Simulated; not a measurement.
Ideal-gas functions of H₄OSiSn, SMILES `[O]1[SiH2][SnH2]1` at 600 K and 1 bar, from a frequency run at PBE0-D4/def2-TZVP.

Molar mass 166.83 g/mol, point group Cs (symmetry number 1), electronic degeneracy 1, moments of inertia 32.781, 183.883, 202.911 u Å². Harmonic wavenumbers (cm⁻¹, unscaled): 293, 307, 378, 448, 471, 537, 657, 701, 784, 937, 990, 1917, 1926, 2213, 2227.

Use S(trans) = R[1.5 ln M + 2.5 ln T − 1.1517]; rotational temperatures θ = 24.2544 K / I; S(rot) = R[ln(√π/σ · √(T³/θAθBθC)) + 1.5]; for each mode x = 1.438777 ν̃/T, S = R[x/(eˣ − 1) − ln(1 − e⁻ˣ)] and H = RT x/(eˣ − 1); 1 cm⁻¹ = 0.0119627 kJ/mol; R = 8.31446 J/(mol·K).

Task: By hand: the entropy, in J/(mol·K).

Result: Translation 187.2. Rotation: θ = 0.7399, 0.1319, 0.1195 K, giving 115.5. Vibration, mode by mode: 11.42, 11.05, 9.41, 8.11, 7.73, 6.76, 5.34, 4.91, 4.19, 3.14, 2.84, 0.47, 0.47, 0.26, 0.25, in all 76.4. Electronic 0.0. Sum 379.1 J/(mol·K).

Task: By hand: H − E and G − E in kJ/mol, counted from the electronic energy.

Result: Zero-point energy ½ × 14786 × 0.0119627 = 88.4; thermal vibration 26.7; translation, rotation and pV give 4 RT = 20.0. H − E = 135.1 kJ/mol, and G − E = 135.1 − 600 × 379.1/1000 = -92.4 kJ/mol.

Vibration gives 20 % of the entropy.

Wall times of runs on this molecule (7 atoms): PBE0-D4/def2-TZVP relaxation, 64 s; PBE0-D4/def2-TZVP vibrational analysis, 5 min. They ran on 2 threads of AMD EPYC. The hosts were shared, so the times are rough. The program was a development build.
